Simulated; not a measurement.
**Nudged elastic band run: B₉HN₁₀**

input.yaml

```yaml
crystal:
  lattice:
    - [7.53, 0.0, 0.0]
    - [-3.765, 6.521171, 0.0]
    - [0.0, 0.0, 13.0]
  atoms:
    - { symbol: B, position: [0.0098656, -0.00430044, 0.07310524] }
    - { symbol: "N", position: [0.23268803, 0.10890484, 0.07395911] }
    - { symbol: B, position: [0.01282381, 0.32518816, 0.07901314] }
    - { symbol: "N", position: [0.23233894, 0.4415817, 0.07700193] }
    - { symbol: B, position: [0.01491663, 0.67249573, 0.10658215] }
    - { symbol: "N", position: [0.2353607, 0.77740451, 0.07778746] }
    - { symbol: B, position: [0.34214738, -0.0044289, 0.07158991] }
    - { symbol: "N", position: [0.56504709, 0.10782604, 0.06735419] }
    - { symbol: B, position: [0.34293512, 0.33002618, 0.07548557] }
    - { symbol: "N", position: [0.56590794, 0.44182151, 0.07821045] }
    - { symbol: B, position: [0.34315028, 0.66581023, 0.07554981] }
    - { symbol: "N", position: [0.56569706, 0.77530409, 0.07032046] }
    - { symbol: B, position: [0.67644757, -0.00360086, 0.06893678] }
    - { symbol: "N", position: [0.89909848, 0.10742664, 0.06916855] }
    - { symbol: B, position: [0.66945857, 0.32555604, 0.07729726] }
    - { symbol: "N", position: [0.89415992, 0.43192309, 0.09361054] }
    - { symbol: B, position: [0.6787855, 0.6663531, 0.07609618] }
    - { symbol: "N", position: [0.89810544, 0.77726843, 0.08018324] }
    - { symbol: "N", position: [0.95694596, 0.53562567, 0.20031676] }
    - { symbol: H, position: [0.82054497, 0.50951964, 0.23227788] }
basis:
  ecutwfc: 420.0
kpoints:
  mp_grid: { grid: [2, 2, 1] }
hamiltonian:
  xc: pbesol
  pseudopotentials: { kind: paw, paw: { folder: soft_1 } }
scf:
  occupations: { method: gaussian, width: 0.05 }
  lower_state_search: "off"
neb:
  images: 5
  f_tol: 0.05
  initial_path: idpp
  max_iterations: 28
  final_atoms:
    - { symbol: B, position: [-0.00156572, -0.00597281, 0.08216464] }
    - { symbol: "N", position: [0.21673237, 0.11123029, 0.07861658] }
    - { symbol: B, position: [-0.00762951, 0.34778162, 0.0839951] }
    - { symbol: "N", position: [0.21778274, 0.44618386, 0.08012473] }
    - { symbol: B, position: [-0.01010593, 0.65559201, 0.07769227] }
    - { symbol: "N", position: [0.21765996, 0.7774711, 0.07673272] }
    - { symbol: B, position: [0.32743651, -0.00210684, 0.07769615] }
    - { symbol: "N", position: [0.55000138, 0.1100996, 0.08147696] }
    - { symbol: B, position: [0.32888488, 0.33588171, 0.07930999] }
    - { symbol: "N", position: [0.55041976, 0.44616971, 0.07856384] }
    - { symbol: B, position: [0.32735576, 0.66679995, 0.07788812] }
    - { symbol: "N", position: [0.54984964, 0.77797437, 0.07938763] }
    - { symbol: B, position: [0.65108492, -0.00473163, 0.08501898] }
    - { symbol: "N", position: [0.88254307, 0.11101454, 0.10501315] }
    - { symbol: B, position: [0.67126701, 0.33907472, 0.08007655] }
    - { symbol: "N", position: [0.8807419, 0.43768869, 0.01981406] }
    - { symbol: B, position: [0.66031668, 0.66588479, 0.07863892] }
    - { symbol: "N", position: [0.88266031, 0.77737048, 0.07722312] }
    - { symbol: "N", position: [0.88477849, 0.4497462, 0.14191725] }
    - { symbol: H, position: [0.88645261, 0.11240354, 0.18480311] }
  order_check: true
```

Command:

```bash
$ dft run input.yaml --threads 1 --pin off --max-ram 3072MiB --backend cpu --events-out ev --progress --plain --runs-dir out
```

Output, in part (warnings, iteration lines):

```
NEB end point (image 0): max|allowed force component| = 1.776e-2 eV/Å (the criterion of neb.relax_end_points is 1.000e-2)
NEB end point (image 6): max|allowed force component| = 9.324e-3 eV/Å (the criterion of neb.relax_end_points is 1.000e-2)
NEB iter   1: max|band force component| = 4.267e0 eV/Å  barrier→ = 4.9584 eV  barrier← = 3.6444 eV  Δτ_max = 0.2000 Å  (76 SCF iters)
NEB iter   2: max|band force component| = 4.363e0 eV/Å  barrier→ = 3.9684 eV  barrier← = 2.6545 eV  Δτ_max = 0.2000 Å  (42 SCF iters)
NEB iter   3: max|band force component| = 8.553e0 eV/Å  barrier→ = 3.0823 eV  barrier← = 1.7684 eV  Δτ_max = 0.1024 Å  (42 SCF iters)
NEB iter   4: max|band force component| = 3.392e0 eV/Å  barrier→ = 2.5045 eV  barrier← = 1.1906 eV  Δτ_max = 0.2000 Å  (39 SCF iters)
NEB iter   5: max|band force component| = 1.770e0 eV/Å  barrier→ = 2.0103 eV  barrier← = 0.6964 eV  Δτ_max = 0.2000 Å  (38 SCF iters)
NEB iter   6: max|band force component| = 1.186e0 eV/Å  barrier→ = 1.9339 eV  barrier← = 0.6199 eV  Δτ_max = 0.2000 Å  (38 SCF iters)
NEB iter   7: max|band force component| = 1.148e0 eV/Å  barrier→ = 1.8657 eV  barrier← = 0.5518 eV  Δτ_max = 0.2000 Å  (37 SCF iters)
NEB iter   8: max|band force component| = 2.114e0 eV/Å  barrier→ = 2.0043 eV  barrier← = 0.6904 eV  Δτ_max = 0.1008 Å  (43 SCF iters)
[... lines left out ...]
NEB iter  24: max|band force component| = 3.238e-1 eV/Å  barrier→ = 2.3226 eV  barrier← = 1.0087 eV  CI = image 5  Δτ_max = 0.0386 Å  (33 SCF iters)
```

The forces met the threshold. The profile has 2 maxima (images 1, 5) with wells between them (image 2): this band takes more than one step, which may be the mechanism or a detour left from its start path. Neighbouring images differ by up to 2.0 eV, so the band resolves the path poorly. By the program's own check the climbing image is a first-order saddle point (lowest curvatures found: -8.80 and 1.78 eV/Å²). Limits of this set-up: slab without dipole correction, open-shell adsorbate without spin, PAW files made for another functional.

Final band (atoms are numbered from 1 in the order of the input):

| image | path coordinate (Å) | energy (eV) | N19–H20 (Å) | B3–N19 (Å) | N14–H20 (Å) |
| --- | --- | --- | --- | --- | --- |
| 0 | 0.00 | 0.00 | 1.03 | 2.42 | 3.98 |
| 1 | 1.00 | 0.46 | 1.01 | 2.30 | 3.61 |
| 2 | 2.01 | 0.02 | 1.03 | 2.54 | 3.47 |
| 3 | 3.02 | 0.26 | 1.03 | 2.40 | 2.90 |
| 4 | 4.03 | 0.34 | 1.04 | 2.29 | 2.20 |
| 5 | 5.04 | 2.32 | 1.54 | 1.97 | 1.27 |
| 6 | 6.24 | 1.31 | 2.61 | 1.56 | 1.04 |

Run time: 22 min on 1 thread of Arm Neoverse V2 (shared host), peak memory 1.1 GiB.
